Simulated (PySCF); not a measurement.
Structure revision by computed shifts

A compound C$_{4}$H$_{8}$OSi gives the data below (simulated from a calculation) and was assigned the structure `[SiH3]OC=C1CC1`.

¹³C{¹H} NMR (computed): δ 110.5 (C), 88.3 (C), 5.8 (CH3), 0.9 (CH3).

¹H NMR (300 MHz, computed): δ 5.16 (q, 1H), 2.04 (s, 3H), 1.20 (br s, 1H), 0.29 (d, 3H).

One conformer, one averaged value for each set of equivalent atoms, no solvent model, no relativistic terms. Shielding tensors at PBE0/pcSseg-1 (GIAO); GFN2-xTB geometry; PySCF 2.14.

δ = σ(ref) − σ, references computed at the same level: ¹H and ¹³C vs TMS.

**Question.** Compare with the shifts computed for the proposed structure, pairing carbons in order of shift.

**Answer.** Mapped SMILES: `[SiH3:1][O:2][CH:3]=[C:4]1[CH2:5][CH2:6]1`; H(Xn) means a hydrogen on atom n.

```csv
atom,computed for proposal,given list,difference
C3,137.7,110.5,+27.2
C4,108.1,88.3,+19.8
C6,5.6,5.8,-0.2
C5,4.9,0.9,+4.0
```

The rms difference is 17.0 ppm and the largest +27.2 ppm at C3 (alkene carbon bearing oxygen). The carbon types in order of shift don't match either: CH, C, CH2, CH2 for the proposal against C, C, CH3, CH3 in the data. The proposal doesn't fit.

**Question.** Which isomer fits?

**Answer.** SMILES CC#C[Si@H](C)O.

- Carbon types of the structure: 2 × C, 2 × CH3, leaving 2 H on heteroatoms.
- δC 110.5, 88.3: alkyne carbon.
- δC 5.8: propargylic methyl carbon; a saturated carbon with 1 carbon neighbour and no heteroatom attached.
- δC 0.9: methyl carbon bonded to Si; an electropositive neighbour leaves it electron-rich and shielded.
- δH 1.20: hydrogen on an oxygen bonded to Si; labile proton, position sensitive to the medium.

The shifts were computed for this structure.

OH/NH shifts are gas-phase values; hydrogen bonding in solution moves them, usually downfield. Shifts are as computed. Against solution values, carbons near 30 ppm lie about +3 ppm off and those near 130 ppm about +5 ppm. Of 1309 compounds with measured shifts, 239 miss one by over three times the rms of a fit or turn the order of signals round; such compounds aren't used in these exercises. Multiplicities follow the n + 1 count of equivalent neighbours, as no J values were calculated; m marks all less simple cases, F and P coupling included.

Cost: of two timed runs behind this (PBE0/pcSseg-1 NMR shielding; inputs of 14 atoms), the shorter needed 22 s of wall time and the longer 23 s, on one thread of Arm Neoverse N1 (where recorded). Some hosts were shared with other jobs, which can slow a run.
